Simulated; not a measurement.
Nudged elastic band run: AlH6NO2

Input:

```yaml
crystal:
  periodic: [false, false, false]
  atoms:
    - { symbol: Al, position_ang: [-0.054748, 0.077128, 0.322168] }
    - { symbol: "N", position_ang: [0.03189, 0.029569, 2.179714] }
    - { symbol: H, position_ang: [-0.702066, -0.47957, 2.674756] }
    - { symbol: H, position_ang: [0.911607, -0.18924, 2.647946] }
    - { symbol: H, position_ang: [1.235674, -0.161102, -0.570444] }
    - { symbol: O, position_ang: [-1.676035, -0.24465, -0.267546] }
    - { symbol: H, position_ang: [-1.824153, -0.681317, -1.113143] }
    - { symbol: O, position_ang: [-0.286575, 2.090077, 0.608287] }
    - { symbol: H, position_ang: [-1.195932, 2.336845, 0.366302] }
    - { symbol: H, position_ang: [-0.307563, 1.852061, 1.580362] }
basis:
  gaussian: { orbitals: cc-pVDZ }
hamiltonian:
  xc: b3lyp
neb:
  order_check: false
  images: 5
  f_tol: 0.05
  max_iterations: 60
  final_atoms:
    - { symbol: Al, position_ang: [-0.22749084, 0.50431859, 0.13081296] }
    - { symbol: "N", position_ang: [-0.01944749, 0.17694065, 2.15247783] }
    - { symbol: H, position_ang: [-0.7802641, -0.43488587, 2.46184246] }
    - { symbol: H, position_ang: [0.86311327, -0.2257605, 2.4745598] }
    - { symbol: H, position_ang: [1.12576706, 0.02022763, -0.57069647] }
    - { symbol: O, position_ang: [-1.66371941, -0.49195267, -0.09098823] }
    - { symbol: H, position_ang: [-1.75507357, -1.04778821, -0.87277068] }
    - { symbol: O, position_ang: [-0.46791986, 2.2270842, 0.41404557] }
    - { symbol: H, position_ang: [-0.80080978, 2.81242231, -0.27420831] }
    - { symbol: H, position_ang: [-0.14205628, 1.08919487, 2.60332707] }
  initial_path:
    images:
      - { positions_ang: [[-0.054748, 0.077128, 0.322168], [0.03189, 0.029569, 2.179714], [-0.702066, -0.47957, 2.674756], [0.911607, -0.18924, 2.647946], [1.235674, -0.161102, -0.570444], [-1.676035, -0.24465, -0.267546], [-1.824153, -0.681317, -1.113143], [-0.286575, 2.090077, 0.608287], [-1.195932, 2.336845, 0.366302], [-0.307563, 1.852061, 1.580362]] }
      - { positions_ang: [[-0.03877877, 0.05196854, 0.21344331], [0.02202628, 0.01623149, 2.20845711], [-0.75955997, -0.41240382, 2.71585722], [0.90220906, -0.04231422, 2.69656512], [1.27077309, -0.108796, -0.64345634], [-1.63464621, -0.1571705, -0.47427047], [-1.90509852, -0.7296175, -0.96930776], [-0.27434363, 2.04561733, 0.62662553], [-1.19296973, 2.31458506, 0.39578148], [-0.25751261, 1.65170062, 1.65870679]] }
      - { positions_ang: [[-0.02280954, 0.02680908, 0.10471862], [0.01216255, 0.00289397, 2.23720022], [-0.81705394, -0.34523763, 2.75695844], [0.89281112, 0.10461156, 2.74518424], [1.30587219, -0.05649001, -0.71646868], [-1.59325741, -0.069691, -0.68099495], [-1.98604403, -0.777918, -0.82547252], [-0.26211227, 2.00115766, 0.64496407], [-1.19000745, 2.29232512, 0.42526097], [-0.20746221, 1.45134025, 1.73705158]] }
      - { positions_ang: [[-0.00684031, 0.00164962, -0.00400606], [0.00229883, -0.01044354, 2.26594333], [-0.87454791, -0.27807145, 2.79805966], [0.88341318, 0.25153733, 2.79380336], [1.34097128, -0.00418401, -0.78948101], [-1.55186862, 0.0177885, -0.88771942], [-2.06698955, -0.82621849, -0.68163728], [-0.2498809, 1.956698, 0.6633026], [-1.18704518, 2.27006518, 0.45474045], [-0.15741182, 1.25097987, 1.81539637]] }
      - { positions_ang: [[-0.08039049, 0.16920594, 0.04093361], [-0.00494994, 0.05201785, 2.22812149], [-0.84311997, -0.33034292, 2.68598726], [0.87664654, 0.09243806, 2.68738884], [1.26923654, 0.0039532, -0.71655283], [-1.58915222, -0.15212522, -0.62214236], [-1.96301756, -0.90007507, -0.74534841], [-0.32256055, 2.04682673, 0.58021693], [-1.05830005, 2.45085089, 0.21175753], [-0.15229331, 1.19705154, 2.07803994]] }
      - { positions_ang: [[-0.15394067, 0.33676227, 0.08587329], [-0.01219872, 0.11447925, 2.19029966], [-0.81169203, -0.3826144, 2.57391486], [0.86987991, -0.06666122, 2.58097432], [1.1975018, 0.01209041, -0.64362465], [-1.62643581, -0.32203895, -0.3565653], [-1.85904556, -0.97393164, -0.80905955], [-0.39524021, 2.13695546, 0.49713125], [-0.92955492, 2.6316366, -0.03122539], [-0.1471748, 1.14312321, 2.34068351]] }
      - { positions_ang: [[-0.22749084, 0.50431859, 0.13081296], [-0.01944749, 0.17694065, 2.15247783], [-0.7802641, -0.43488587, 2.46184246], [0.86311327, -0.2257605, 2.4745598], [1.12576706, 0.02022763, -0.57069647], [-1.66371941, -0.49195267, -0.09098823], [-1.75507357, -1.04778821, -0.87277068], [-0.46791986, 2.2270842, 0.41404557], [-0.80080978, 2.81242231, -0.27420831], [-0.14205628, 1.08919487, 2.60332707]] }
```

Launched with:

```bash
$ dft run input.yaml --threads 2 --pin off --max-ram 3072MiB --backend cpu --events-out ev --progress --plain --runs-dir out
```

Output, in part (warnings, iteration lines, the closing report on the highest movable image, with atoms numbered from 0):

```
NEB end point (image 0): max|allowed force component| = 2.639e-2 eV/Å (the criterion of neb.relax_end_points is 1.000e-2)
NEB end point (image 6): max|allowed force component| = 1.282e-2 eV/Å (the criterion of neb.relax_end_points is 1.000e-2)
NEB iter   1: max|band force component| = 1.122e1 eV/Å  barrier→ = 1.5443 eV  barrier← = 2.3538 eV  Δτ_max = 0.1993 Å  (173 SCF iters)
NEB iter   2: max|band force component| = 1.849e0 eV/Å  barrier→ = 0.5228 eV  barrier← = 1.3324 eV  Δτ_max = 0.2000 Å  (144 SCF iters)
NEB iter   3: max|band force component| = 5.201e0 eV/Å  barrier→ = 0.2959 eV  barrier← = 1.1054 eV  Δτ_max = 0.0995 Å  (143 SCF iters)
NEB iter   4: max|band force component| = 1.260e0 eV/Å  barrier→ = 0.1430 eV  barrier← = 0.9525 eV  Δτ_max = 0.1525 Å  (140 SCF iters)
NEB iter   5: max|band force component| = 8.479e-1 eV/Å  barrier→ = 0.1221 eV  barrier← = 0.9316 eV  Δτ_max = 0.1894 Å  (137 SCF iters)
NEB iter   6: max|band force component| = 9.190e-1 eV/Å  barrier→ = 0.0841 eV  barrier← = 0.8936 eV  Δτ_max = 0.0999 Å  (143 SCF iters)
NEB iter   7: max|band force component| = 4.692e-1 eV/Å  barrier→ = 0.0500 eV  barrier← = 0.8595 eV  CI = image 2  Δτ_max = 0.0996 Å  (141 SCF iters)
NEB iter   8: max|band force component| = 5.144e-1 eV/Å  barrier→ = 0.0773 eV  barrier← = 0.8868 eV  CI = image 2  Δτ_max = 0.1953 Å  (138 SCF iters)
NEB iter   9: max|band force component| = 2.042e-1 eV/Å  barrier→ = 0.0807 eV  barrier← = 0.8903 eV  CI = image 2  Δτ_max = 0.1372 Å  (138 SCF iters)
NEB iter  10: max|band force component| = 1.110e-1 eV/Å  barrier→ = 0.0756 eV  barrier← = 0.8851 eV  CI = image 2  Δτ_max = 0.1049 Å  (139 SCF iters)
NEB iter  11: max|band force component| = 1.140e-1 eV/Å  barrier→ = 0.0719 eV  barrier← = 0.8815 eV  CI = image 2  Δτ_max = 0.0532 Å  (138 SCF iters)
NEB iter  12: max|band force component| = 7.842e-2 eV/Å  barrier→ = 0.0705 eV  barrier← = 0.8800 eV  CI = image 2  Δτ_max = 0.0233 Å  (139 SCF iters)
NEB iter  13: max|band force component| = 4.965e-2 eV/Å  barrier→ = 0.0698 eV  barrier← = 0.8793 eV  CI = image 2  Δτ_max = 0.0000 Å  (265 SCF iters)
Total energy: -12282.37983785 eV, -451.3691337449 hartree
Atom 0 at    -0.094594     0.141320     0.211656 Å, force    -0.021783     0.001271    -0.000575 eV/Å
Atom 1 at    -0.019407     0.158678     2.139271 Å, force     0.018912    -0.007516     0.011719 eV/Å
Atom 2 at    -0.769758    -0.311139     2.649158 Å, force    -0.004997     0.001642     0.004286 eV/Å
Atom 3 at     0.852105    -0.023654     2.639253 Å, force    -0.004343    -0.006158    -0.001646 eV/Å
Atom 4 at     1.221936    -0.181986    -0.609690 Å, force     0.001712    -0.000167     0.000030 eV/Å
Atom 5 at    -1.691073    -0.361619    -0.297102 Å, force     0.028215    -0.004826    -0.021639 eV/Å
Atom 6 at    -1.823677    -0.809697    -1.140006 Å, force    -0.010811     0.004691     0.016670 eV/Å
Atom 7 at    -0.234823     2.034506     0.668052 Å, force     0.018679     0.011943    -0.031623 eV/Å
Atom 8 at    -1.074252     2.484163     0.488025 Å, force    -0.015635     0.007448     0.001501 eV/Å
Atom 9 at    -0.234360     1.499230     1.679785 Å, force    -0.009950    -0.008328     0.021279 eV/Å
Dipole moment:    -0.141735     0.064327     0.249058 e Å
```

The run converged. A vibrational analysis at the climbing image gives one clearly imaginary mode, 783i cm⁻¹: a first-order saddle point. The orbitals stay closed-shell, which can raise the energy where a bond breaks towards radicals; this wasn't checked here.

Final band (atoms are numbered from 1 in the order of the input):

| image | path coordinate (Å) | energy (eV) | O8–H10 (Å) | N2–H10 (Å) |
| --- | --- | --- | --- | --- |
| 0 | 0.00 | 0.000 | 1.00 | 1.95 |
| 1 | 0.30 | 0.015 | 1.03 | 1.74 |
| 2 | 0.60 | 0.070 | 1.14 | 1.43 |
| 3 | 1.06 | -0.460 | 1.64 | 1.08 |
| 4 | 1.52 | -0.720 | 2.09 | 1.03 |
| 5 | 1.97 | -0.793 | 2.39 | 1.03 |
| 6 | 2.43 | -0.810 | 2.49 | 1.02 |

Run time: 2.2 min on 2 threads of Arm Neoverse V1, on a shared host, peak memory 0.18 GiB.
